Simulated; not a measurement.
A set of 12 reactions (ligand exchange), with CCSD(T)/CBS values in kJ/mol:

```csv
reaction,ΔE
`COB[SiH3]` + `C=N` → `C=NB[SiH3]` + CH₃OH,18.6
`NN[SiH3]` + `[AlH2][O]CS` → `[AlH2][O]CS[SiH3]` + `NN`,-18.5
`C=C([SiH3])C=S` + `B[Si](O)(F)Cl` → `B[Si](F)(Cl)O[SiH3]` + `C=CC=S`,-118.3
`C=C(O)B([SiH3])Cl` + `C[O][Ga]([OH])[SH]` → `C[O][Ga]([SH])[O][SiH3]` + `C=C(O)BCl`,-118.4
`[F][Zn][O][SiH3]` + `O[SiH3]` → `[SiH3][O][Zn][O][SiH3]` + H–F,4.5
`O[SiH2]N[SiH2][AlH2]` + NH₃ → `N[SiH2]N[SiH2]O` + `[AlH3]`,-67.3
`CC(C)[NH][AlH2]` + `CB(N)F` → `CB(F)[NH][AlH2]` + `CC(C)N`,3.3
`O[SiH2]B(F)Br` + NH₃ → `NB(F)Br` + `O[SiH3]`,-138.1
`B[Si](C)(F)S` + `C#CS` → `BSC#C` + `C[SiH](F)S`,-79.7
`CO[SiH](Cl)[GeH3]` + CH₃NH₂ → `CN[SiH](Cl)OC` + GeH₄,-71.0
`N[SiH2]CS[SiH3]` + `CCO` → `CCO[SiH2]N` + `CS[SiH3]`,-109.6
`[CH3][Cd][OH]` + CH₃SH → `C[S][Cd][OH]` + CH₄,-95.5
```

Gas-phase electronic energies from the program, PBE0-D4/def2-TZVP geometries. CCSD(T)/CBS is the MP2 limit (def2-TZVPP, def2-QZVPP) plus CCSD(T) − MP2 in def2-TZVPP, frozen cores. This one scheme is used for every species. Functionals use def2-TZVPP. B3LYP here is the variant with VWN-RPA as its local correlation; programs differ in this. Elements past krypton have def2 core potentials. For Br, Cd, Ga, Ge outer-core shells are correlated without core-valence functions, which leaves a few kJ/mol of doubt a bond. Scalar relativity is left out up to krypton. One conformer a species, not always the lowest. Close contacts that the SMILES don't draw, and that count in the energies: S···Al 2.54 Å in `[AlH2][O]CS`; S···Al 2.50 Å in `[AlH2][O]CS[SiH3]`; Al···F 2.01 Å in `CB(F)[NH][AlH2]`; S···B 2.10 Å in `B[Si](C)(F)S`.

Give the mean, mean absolute and largest difference (level minus CCSD(T)/CBS, kJ/mol) for: PBE-D4, r2SCAN-D4, PBE0-D4, B3LYP-D4, B2PLYP, r2SCAN, B3LYP, SCS-MP2/def2-TZVPP, CCSD/def2-TZVPP, CCSD(T)/def2-TZVPP, MP2/def2-QZVPP, SCS-MP2/def2-QZVPP, MP2/CBS(def2), CCSD/CBS(def2). (Estimate.)

The program gave:
```tsv
level	mean	mean absolute	largest
PBE-D4	7.7	12.0	22.6
r2SCAN-D4	-0.4	3.4	-16.8
PBE0-D4	3.7	6.7	-14.7
B3LYP-D4	0.9	5.0	12.8
B2PLYP	-0.9	5.4	8.9
r2SCAN	-0.3	3.7	-16.7
B3LYP	1.2	7.3	12.8
SCS-MP2/def2-TZVPP	-3.0	6.8	-12.1
CCSD/def2-TZVPP	0.2	4.6	7.2
CCSD(T)/def2-TZVPP	0.8	2.5	7.9
MP2/def2-QZVPP	-4.1	4.9	-17.2
SCS-MP2/def2-QZVPP	-3.7	5.9	-11.8
MP2/CBS(def2)	-4.1	4.5	-17.0
CCSD/CBS(def2)	-0.6	2.6	4.5
```

The largest T1 diagnostic in the set is 0.017, for `C=NB[SiH3]` (customary mark 0.02).

CCSD(T)/CBS is a level of theory with its own doubt, and the functionals carry their triple-zeta basis error, so these figures describe this set and don't rank the functionals.

Wall times of runs on species here (2 to 15 atoms): PBE-D4/def2-TZVPP single point (46 runs), 0.2 to 8 s each on 2 to 4 threads, plus one NVIDIA H100 GPU for 4 of the runs; r2SCAN-D4/def2-TZVPP single point (46 runs), 0.5 to 14 s each on 2 to 4 threads, plus one NVIDIA H100 GPU for 4 of the runs; CCSD(T)/def2-QZVPP single point (10 runs), 0.75 s to 3.7 min each on 2 to 4 threads; PBE0-D4/def2-TZVP vibrational analysis (33 runs), 1.2 s to 4.3 min each on 2 to 4 threads, plus one NVIDIA H100 GPU for one of the runs. They ran on various AMD EPYC, Arm Neoverse and Intel Xeon processors (where recorded). Some hosts and some GPUs were shared with other jobs. The program was a development build.
